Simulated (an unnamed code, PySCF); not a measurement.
This unnamed-code input computes a BLYP/def2-TZVPD energy:

Unnamed-code input:
```yaml
crystal:
  periodic: [false, false, false]
  atoms:
    - {symbol: Cl, position_ang: [-0.00000000, -0.00000000, -1.71953890]}
    - {symbol: Br, position_ang: [0.00000000, 0.00000000, 0.83520461]}
basis:
  gaussian:
    orbitals: def2-TZVPD
hamiltonian:
  xc: {name: BLYP}
magnetization: {spin_polarized: true, initial_magnetization: 2}
output: {forces: true}
```

Task: Write the same calculation for PySCF and say what it gives.

Result: 
```python
from pyscf import gto, scf, dft

mol = gto.M(
    atom='''
    Cl   -0.00000000   -0.00000000   -1.71953890
    Br    0.00000000    0.00000000    0.83520461
    ''',
    basis='def2-tzvpd',
    charge=0,
    spin=2,
    symmetry='C2v',
    verbose=4,
)

mf = dft.UKS(mol, xc='blyp').density_fit(auxbasis='def2-universal-jkfit')
mf.grids.level = 3
mf.conv_tol = 1e-9
mf.max_cycle = 100
mf.max_memory = 1500
mf.kernel()
if not mf.converged:
    mf = mf.newton()
    mf.kernel(mf.make_rdm1())
mf.analyze()
```
It gives -3034.32861 Eh, and the unnamed code -3034.32854 Eh, a difference of 0.07 mEh, from the treatment of integrals and grids.
